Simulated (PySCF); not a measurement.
## Simulated characterisation data

Method: coordinates at the GFN2-xTB level, PBE0/pcSseg-1 with gauge-including orbitals, in PySCF 2.14 (a single conformation, averaged over atoms made equivalent by symmetry, fast rotation or ring inversion, relativity neglected, isolated molecule).

δ = σ(ref) − σ, references computed at the same level: TMS for ¹H (σ = 31.72 ppm), ¹³C (σ = 186.93 ppm). Where no couplings were computed, multiplicities follow the n + 1 count of equivalent neighbours, and m marks all less simple cases (inequivalent or close neighbours, rings, F or P nearby). Shifts are as computed. Against solution values, carbons near 30 ppm lie about +3 ppm off and those near 130 ppm about +5 ppm. Of 1211 compounds with measured shifts, 218 miss one by over three times the rms of a fit or turn the order of signals round; such compounds aren't used in these exercises. OH and NH positions are gas-phase values without hydrogen bonding to other molecules.

Compound 1 (C4H13NSi2). ¹H NMR (400 MHz, computed): δ 5.07 (m, 1H), 4.31 (m, 1H), 4.14 (m, 1H), 2.03 (m, 1H), 1.64 (m, 1H), 1.61 (m, 1H), 1.54 (m, 1H), 1.43 (m, 1H), 0.84 (br s, 2H), 0.08 (m, 3H). ¹³C{¹H} NMR (computed): δ 27.0 (CH2), 21.0 (CH), 19.1 (CH2), -6.8 (CH3). Structure: `InChI=1S/C4H13NSi2/c1-6-4-2-3-7(4)5/h4,7H,2-3,5-6H2,1H3/t4-,7+/m0/s1`.

Compound 2 (C8H7N). ¹H NMR (400 MHz, computed): δ 8.80 (d, 1H), 7.75 (d, 1H), 7.29 (m, 1H), 3.08 (s, 1H), 2.57 (s, 3H). ¹³C{¹H} NMR (computed): δ 152.8 (CH), 147.1 (C), 143.9 (C), 141.7 (CH), 127.9 (CH), 91.9 (CH), 87.1 (C), 23.2 (CH3). Structure: `C#Cc1ncccc1C`.

Time and hardware: of two timed runs behind this (PBE0/pcSseg-1 NMR shielding; inputs of 16 to 20 atoms), the shorter took 25 s of wall time and the longer 55 s, on one thread of Arm Neoverse N1 or Arm Neoverse V2. The hosts were shared, so the times are rough.
